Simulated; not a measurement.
Stretching the O4–H5 bond in GaH5O2 (SMILES O.[OH][GaH2]) (multiplicity 1 held, fragments rigid). Energies count from the point at 0.961 Å.
Geometry at that point (charge 0, multiplicity 1):
| atom | x (Å) | y (Å) | z (Å) |
|---|---|---|---|
| Ga | 0.4684 | -0.2602 | -0.1640 |
| H | 0.8584 | -1.5572 | 0.6207 |
| H | 1.4224 | 0.7688 | -0.8582 |
| O | -1.2645 | -0.2066 | -0.8197 |
| H | -1.7315 | -1.0457 | -0.7851 |
| O | -0.4406 | 1.0721 | 1.3246 |
| H | -1.2664 | 0.9820 | 0.8045 |
| H | -0.1617 | 1.9942 | 1.2641 |

Signs of static correlation in cc-pVDZ, with CASSCF(4,3), from runs.

```
R (Å)  T1 of restricted CCSD  ⟨S²⟩ of UHF  largest double amplitude of restricted CCSD  weight of the CASSCF reference in MRCISD  CASSCF natural occupations
-----  ---------------------  -----------  -------------------------------------------  ----------------------------------------  --------------------------
0.769                  0.012        0.000                                        0.027                                     0.896              2.00 1.99 0.01
0.865                  0.012        0.000                                        0.026                                     0.895              2.00 1.99 0.01
0.961                  0.013        0.000                                        0.026                                     0.895              2.00 1.98 0.02
1.057                  0.013        0.000                                        0.026                                     0.894              2.00 1.97 0.03
1.153                  0.014        0.000                                        0.027                                     0.894              2.00 1.96 0.04
1.297                  0.015        0.000                                   (withheld)                                     0.893              2.00 1.93 0.07
1.441                  0.016        0.310                                        0.095                                     0.893              2.00 1.88 0.12
1.682                  0.018        0.733                                        0.096                                     0.894              2.00 1.76 0.24
1.922                  0.022        0.894                                   (withheld)                                     0.895              2.00 1.61 0.39
2.210                  0.029        0.967                                        0.438                                     0.895              2.00 1.42 0.58
2.595                  0.038        0.996                                        0.615                                     0.896              2.00 1.22 0.78
3.075                  0.045        1.005                                        0.751                                     0.896              2.00 1.10 0.90
```

**Question.** Fill in the missing entries.

**Answer.** 
- 1.297, largest double amplitude of restricted CCSD: 0.041
- 1.922, largest double amplitude of restricted CCSD: 0.250

Doubts at one or more of the structures used: active orbitals that take no part (SC-NEVPT2 on CASSCF(4,3)/cc-pVDZ); a restricted determinant that unrestricted orbitals would lower (R-CCSD(T)/cc-pVDZ); other coupled-cluster roots lie near (R-CCSD(T)/cc-pVDZ); a spin-contaminated determinant (U-CCSD(T)/cc-pVDZ); T1 above 0.05 (U-CCSD(T)/cc-pVDZ).
